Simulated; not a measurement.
Consider the formal exchange of groups at a B–C bond: `O=CBO[SiH3]` + `CC` → `CCBO[SiH3]` + `C=O`.

Gas-phase electronic energies from the program, PBE0-D4/def2-TZVP geometries. CCSD(T)/CBS adds triple-zeta CCSD(T) − MP2 to the extrapolated MP2 energy (def2 sets, frozen cores). This one scheme is used for every species. Functionals use def2-TZVPP. B3LYP here is the variant with VWN-RPA as its local correlation; programs differ in this. HSE06 is defined as in plane-wave codes. Each species was taken in one conformer, which may not be the lowest.

```csv
level,ΔE (kJ/mol),difference from CCSD(T)/CBS
ωB97X-V,2.4,0.5
revPBE,0.6,-1.3
r2SCAN,2.9,1.0
B3LYP,1.8,-0.1
r2SCAN0,0.5,-1.4
HSE06,0.2,-1.7
BHLYP,0.4,-1.5
CCSD(T)/def2-SVP,8.1,6.2
CCSD(T)/def2-TZVPP,1.6,-0.3
HF/def2-QZVPP,-5.1,-7.0
CCSD(T)/CBS,1.9,0
```

**Question.** What do rigid-rotor, harmonic-oscillator terms from PBE0-D4/def2-TZVP frequencies (298.15 K, 1 bar) make of the CCSD(T)/CBS value? (An estimate is asked.)

**Answer.** Computed: ΔZPE = -6.1 kJ/mol, ΔH = -1.6 kJ/mol, ΔS = 30 J/(mol·K), ΔG = -10.5 kJ/mol. Modes under 50 cm⁻¹ make the entropy rough.

Largest T1 diagnostic among the species: 0.015.

At CCSD(T), def2-SVP lies +6.2 kJ/mol from the extrapolated value and def2-TZVPP −0.3 kJ/mol. From BLYP to BHLYP (50 % exact exchange), in def2-TZVPP and without D4, ΔE moves by −3.2 kJ/mol. Leaving LDA and LC-ωPBE aside and taking each functional with its dispersion term where it has one, the values, not all of them listed here, spread over 6.3 kJ/mol, from B97M-V to BLYP-D4. LDA lies +3.1 kJ/mol from PBE without D4.

CCSD(T)/CBS has its own doubt, a few kJ/mol and more with outer-core shells, so smaller differences from it don't rank the levels.

Wall times of runs on species here (4 to 14 atoms): BLYP-D4/def2-TZVPP single point (4 runs), 0.35 to 2.8 s each on 2 to 4 threads; LC-wPBE/def2-TZVPP single point, 2.2 s on 4 threads; MP2/def2-QZVPP single point (2 runs), 18 to 43 s each on 4 threads; CCSD(T)/def2-QZVPP single point (2 runs), 7 s to 4.8 min each on 2 threads. The processor wasn't recorded. The program was a development build.
